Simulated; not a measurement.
Computed with an electronic-structure code on PBE0-D4/def2-TZVP structures; ΔE is electronic, products minus reactants. CCSD(T)/CBS adds triple-zeta CCSD(T) − MP2 to the extrapolated MP2 energy (def2 sets, frozen cores). This one scheme is used for every species. DFT in def2-TZVPP. One conformer a species, not always the lowest.

Reaction (ligand exchange at the Al–N bond): `[NH2][AlH][SiH3]` + `C=N` → `C=[N][AlH][SiH3]` + NH₃

```csv
level,ΔE (eV)
CAM-B3LYP-D4,0.15
ωB97X-V,0.18
```

Task: What does CCSD(T)/CBS give? (Best estimate.)

Result: the program gave: +0.18 eV. The listed levels differ from it by -0.03, 0.00 eV.

Largest T1 diagnostic among the species: 0.015.

From BLYP to BHLYP (50 % exact exchange), in def2-TZVPP and without D4, ΔE moves by +0.05 eV. Leaving LDA and LC-ωPBE aside and taking each functional with its dispersion term where it has one, the values, not all of them listed here, spread over 0.09 eV, from BLYP-D4 to ωB97X-V.

CCSD(T)/CBS has its own doubt, a few kJ/mol and more with outer-core shells, so smaller differences from it don't rank the levels.

Wall-clock times of runs on species here (4 to 10 atoms): BLYP-D4/def2-TZVPP single point (4 runs), 0.46 to 2.2 s each; PBE0-D4/def2-TZVP vibrational analysis (4 runs), 7.5 s to 2.1 min each. They ran on 2 threads of various AMD EPYC and Intel Xeon processors (where recorded). Some hosts were shared, and the program was a development build.
